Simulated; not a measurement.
Frontier orbitals of C3H7B (`C=CBC`).

```xyz
11

C    -1.913   -0.257    0.822
C    -0.731   -0.560    0.275
B     0.286    0.543   -0.090
C     1.675    0.208   -0.717
H    -2.649   -1.009    1.094
H    -2.182    0.777    1.018
H    -0.510   -1.613    0.099
H    -0.045    1.678    0.134
H     1.535   -0.361   -1.646
H     2.311    1.067   -0.933
H     2.225   -0.473   -0.056
```

Total charge 0; spin multiplicity 1. All single points use the PBE0-D4/def2-TZVP geometry. It is one conformer, not always the lowest. Basis def2-TZVPP.

| functional | HOMO (eV) | LUMO (eV) | gap (eV) |
| --- | --- | --- | --- |
| LDA (SPW92) | -7.29 | -2.85 | 4.44 |
| PBE | -7.17 | -2.60 | 4.57 |
| PBE0 | -8.23 | -1.61 | 6.62 |
| BHLYP | -9.10 | -0.51 | 8.59 |
| CAM-B3LYP | -9.53 | -0.47 | 9.06 |
| ωB97X-V | -10.55 | 0.60 | 11.15 |
| ωB97M-V | -10.47 | 0.44 | 10.91 |
| HF | -10.44 | 2.11 | 12.55 |

A quarter of exact exchange (PBE0) shifts PBE's HOMO by −1.06 eV and its LUMO by +0.99 eV; full exchange at long range (ωB97M-V) shifts them by −3.30 and +3.04 eV. The gap opens from 4.57 to 10.90 eV, since occupied levels lose self-interaction and empty ones feel all the electrons. A positive LUMO is unbound and depends on the basis.

Wall times of runs on this molecule (11 atoms): PBE0-D4/def2-TZVPP single point, 2.4 s; wB97X-V/def2-TZVPP single point, 6.5 s; B97M-V/def2-TZVPP single point, 7 s; wB97M-V/def2-TZVPP single point, 8.5 s; PBE0-D4/def2-TZVP relaxation, 17 s; PBE0-D4/def2-TZVP vibrational analysis, 1.9 min. They ran on 2 threads (processor not recorded). The program was a development build.
